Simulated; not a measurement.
Cr(NMe3)2Cl3 (C₆H₁₈Cl₃CrN₂). Charge 0, multiplicity 4. Geometry r2SCAN-D4/def2-SVP.

```xyz
30

Cr   -0.0055    0.0100   -0.0044
N     1.6404    0.3210   -1.3935
C     2.8145    0.7620   -0.6114
C     1.9614   -0.9345   -2.1083
C     1.3108    1.3553   -2.3996
H     3.6756    0.9291   -1.2854
H     3.0702   -0.0106    0.1262
H     2.5688    1.6988   -0.0925
H     2.2707   -1.7008   -1.3871
H     1.0661   -1.2815   -2.6421
H     2.7769   -0.7493   -2.8325
H     0.4350    1.0315   -2.9767
H     1.0779    2.3003   -1.8940
H     2.1741    1.4936   -3.0771
N    -1.6343   -0.3198    1.4009
C    -1.1257   -0.0321    2.7588
C    -2.7833    0.5684    1.1149
C    -2.1041   -1.7211    1.3319
H    -1.9369   -0.1602    3.5003
H    -0.7599    1.0040    2.7937
H    -0.3020   -0.7205    2.9913
H    -2.4716    1.6158    1.2073
H    -3.1340    0.3873    0.0903
H    -3.5977    0.3539    1.8321
H    -2.4609   -1.9285    0.3141
H    -1.2760   -2.3998    1.5690
H    -2.9301   -1.8702    2.0522
Cl   -0.0899    2.2452    0.4085
Cl    1.1341   -1.7403    0.9295
Cl   -1.3647   -0.5072   -1.7165
```

HSE06 is defined as in plane-wave codes, on full-range PBE exchange. Single mean-field runs in def2-TZVP are fitted with def2-universal-jkfit.

Q: Estimate the α-spin orbital energies around the gap (eV) with HF/STO-3G, PBE-D4/def2-TZVP, r2SCAN-D4/def2-TZVP, HSE06-D4/def2-TZVP, CAM-B3LYP-D4/def2-TZVP.

A: 
```json
{"orbital": "HOMO−9", "HF/STO-3G": "-11.27", "PBE-D4/def2-TZVP": "-7.48", "r2SCAN-D4/def2-TZVP": "-7.91", "HSE06-D4/def2-TZVP": "-9.19", "CAM-B3LYP-D4/def2-TZVP": "-11.06"}
{"orbital": "HOMO−8", "HF/STO-3G": "-10.43", "PBE-D4/def2-TZVP": "-7.36", "r2SCAN-D4/def2-TZVP": "-7.88", "HSE06-D4/def2-TZVP": "-8.99", "CAM-B3LYP-D4/def2-TZVP": "-10.85"}
{"orbital": "HOMO−7", "HF/STO-3G": "-10.06", "PBE-D4/def2-TZVP": "-7.33", "r2SCAN-D4/def2-TZVP": "-7.84", "HSE06-D4/def2-TZVP": "-8.49", "CAM-B3LYP-D4/def2-TZVP": "-10.27"}
{"orbital": "HOMO−6", "HF/STO-3G": "-10.03", "PBE-D4/def2-TZVP": "-7.25", "r2SCAN-D4/def2-TZVP": "-7.59", "HSE06-D4/def2-TZVP": "-8.20", "CAM-B3LYP-D4/def2-TZVP": "-9.99"}
{"orbital": "HOMO−5", "HF/STO-3G": "-9.31", "PBE-D4/def2-TZVP": "-7.17", "r2SCAN-D4/def2-TZVP": "-7.49", "HSE06-D4/def2-TZVP": "-8.19", "CAM-B3LYP-D4/def2-TZVP": "-9.98"}
{"orbital": "HOMO−4", "HF/STO-3G": "-9.21", "PBE-D4/def2-TZVP": "-6.82", "r2SCAN-D4/def2-TZVP": "-7.11", "HSE06-D4/def2-TZVP": "-7.73", "CAM-B3LYP-D4/def2-TZVP": "-9.47"}
{"orbital": "HOMO−3", "HF/STO-3G": "-8.88", "PBE-D4/def2-TZVP": "-6.74", "r2SCAN-D4/def2-TZVP": "-7.07", "HSE06-D4/def2-TZVP": "-7.66", "CAM-B3LYP-D4/def2-TZVP": "-9.39"}
{"orbital": "HOMO−2", "HF/STO-3G": "-8.87", "PBE-D4/def2-TZVP": "-5.49", "r2SCAN-D4/def2-TZVP": "-6.21", "HSE06-D4/def2-TZVP": "-7.27", "CAM-B3LYP-D4/def2-TZVP": "-9.10"}
{"orbital": "HOMO−1", "HF/STO-3G": "-8.74", "PBE-D4/def2-TZVP": "-5.41", "r2SCAN-D4/def2-TZVP": "-6.11", "HSE06-D4/def2-TZVP": "-7.18", "CAM-B3LYP-D4/def2-TZVP": "-9.01"}
{"orbital": "HOMO", "HF/STO-3G": "-8.38", "PBE-D4/def2-TZVP": "-4.82", "r2SCAN-D4/def2-TZVP": "-5.53", "HSE06-D4/def2-TZVP": "-6.66", "CAM-B3LYP-D4/def2-TZVP": "-8.51"}
{"orbital": "LUMO", "HF/STO-3G": "6.15", "PBE-D4/def2-TZVP": "-4.08", "r2SCAN-D4/def2-TZVP": "-4.06", "HSE06-D4/def2-TZVP": "-3.61", "CAM-B3LYP-D4/def2-TZVP": "-2.11"}
{"orbital": "LUMO+1", "HF/STO-3G": "7.22", "PBE-D4/def2-TZVP": "-2.86", "r2SCAN-D4/def2-TZVP": "-2.83", "HSE06-D4/def2-TZVP": "-2.41", "CAM-B3LYP-D4/def2-TZVP": "-0.94"}
{"orbital": "LUMO+2", "HF/STO-3G": "10.40", "PBE-D4/def2-TZVP": "-0.12", "r2SCAN-D4/def2-TZVP": "0.46", "HSE06-D4/def2-TZVP": "0.25", "CAM-B3LYP-D4/def2-TZVP": "1.28"}
{"orbital": "LUMO+3", "HF/STO-3G": "13.33", "PBE-D4/def2-TZVP": "0.61", "r2SCAN-D4/def2-TZVP": "1.25", "HSE06-D4/def2-TZVP": "1.04", "CAM-B3LYP-D4/def2-TZVP": "2.19"}
{"orbital": "LUMO+4", "HF/STO-3G": "13.61", "PBE-D4/def2-TZVP": "0.96", "r2SCAN-D4/def2-TZVP": "1.51", "HSE06-D4/def2-TZVP": "1.42", "CAM-B3LYP-D4/def2-TZVP": "2.60"}
{"orbital": "LUMO+5", "HF/STO-3G": "14.27", "PBE-D4/def2-TZVP": "1.24", "r2SCAN-D4/def2-TZVP": "1.80", "HSE06-D4/def2-TZVP": "1.74", "CAM-B3LYP-D4/def2-TZVP": "2.91"}
{"orbital": "β HOMO", "HF/STO-3G": "-8.81", "PBE-D4/def2-TZVP": "-6.70", "r2SCAN-D4/def2-TZVP": "-7.03", "HSE06-D4/def2-TZVP": "-7.62", "CAM-B3LYP-D4/def2-TZVP": "-9.33"}
{"orbital": "β LUMO", "HF/STO-3G": "8.66", "PBE-D4/def2-TZVP": "-2.80", "r2SCAN-D4/def2-TZVP": "-2.65", "HSE06-D4/def2-TZVP": "-1.94", "CAM-B3LYP-D4/def2-TZVP": "-0.57"}
```

Cost: 5 timed runs behind this (inputs of 30 atoms) needed 1.4 to 8.6 s of wall time each (median 6.5 s), on one NVIDIA H100 GPU, with 2 threads of AMD EPYC 7R13. For example: PBE-D4/def2-TZVP single point, 6.5 s; CAM-B3LYP-D4/def2-TZVP single point, 8.5 s; r2SCAN-D4/def2-TZVP single point, 8.6 s. Launch command: `dft run in.yaml --threads 2 --pin off --events-out ev --progress --plain --max-ram 20480MiB --backend cuda --devices 0, --max-vram 18GiB`. The times give a sense of scale, and aren't a controlled comparison. The hosts and some GPUs were shared with other jobs. The program was a development build.
